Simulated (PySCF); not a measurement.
Estimate the missing entries of this data sheet.

C3H11AlNO (charge -1).
SMILES: `C[N]([AlH2-][O]C)C`

Conformer (atom-mapped SMILES and torsion angles): `[CH3:1][O:2][AlH2-:3][N:4]([CH3:5])[CH3:6]`: C1–O2–Al3–N4 -162°, O2–Al3–N4–C5 -9°.

```json
{"property": "point group", "level": "PBE0-D3(BJ)/def2-SVP", "value": "C1"}
{"property": "rotational constants A, B, C", "level": "PBE0-D3(BJ)/def2-SVP", "value": "5.779, 1.474, 1.233 GHz"}
{"property": "HOMO energy", "level": "HF/pcSseg-1", "value": "?"}
{"property": "LUMO energy", "level": "HF/pcSseg-1", "value": "?"}
{"property": "13C chemical shifts (computed TMS as zero) by class", "level": "GIAO HF/pcSseg-1", "value": "?"}
{"property": "1H chemical shifts (computed TMS as zero) by class", "level": "GIAO HF/pcSseg-1", "value": "3.50 (2 H), 3.21 (3 H), 2.16 (6 H) ppm"}
{"property": "isotropic shieldings of nuclei other than C and H, by class", "level": "GIAO HF/pcSseg-1", "value": "?"}
```

The electronic properties come from PySCF, for the isolated species, density fitting. One conformer (not necessarily the lowest) at the PBE0-D3(BJ)/def2-SVP geometry, without solvent or vibrations. The geometry's basis has no diffuse functions, a weakness for an anion. NMR classes are plain means over equivalent atoms (diastereotopic ones count apart unless rotation or inversion swaps them), as if these changed places fast; in this geometry the members of some classes differ. No diffuse functions stand in pcSseg-1, which bears on an anion's orbital energies.

Question: What are the 13C chemical shifts (computed TMS as zero) by class?

Answer: 47.3 (1 C), 38.8 (2 C) ppm.

Question: Give the isotropic shieldings of nuclei other than C and H, by class.

Answer: 273 (1 N), 364 (1 O), 499 (1 Al) ppm.

Question: The HOMO energy?

Answer: -4.04 eV.

Question: Give the LUMO energy.

Answer: 8.06 eV.

With B = h/(8π²I), that is 505.379 GHz u Å² over I, the principal moments of inertia are 87.5, 342.9 and 409.8 u Å² (most abundant isotopes). The rotational constants make it an asymmetric top with κ = (2B − A − C)/(A − C) = -0.89, nearer the prolate limit (−1).

Wall times with 17 atoms in the input: HF/pcSseg-1 NMR shielding, 8.7 s; PBE0-D3(BJ)/def2-SVP geometry optimisation, 2.3 min. They ran on one thread (processor not recorded). The times give a sense of scale, and aren't a controlled comparison.
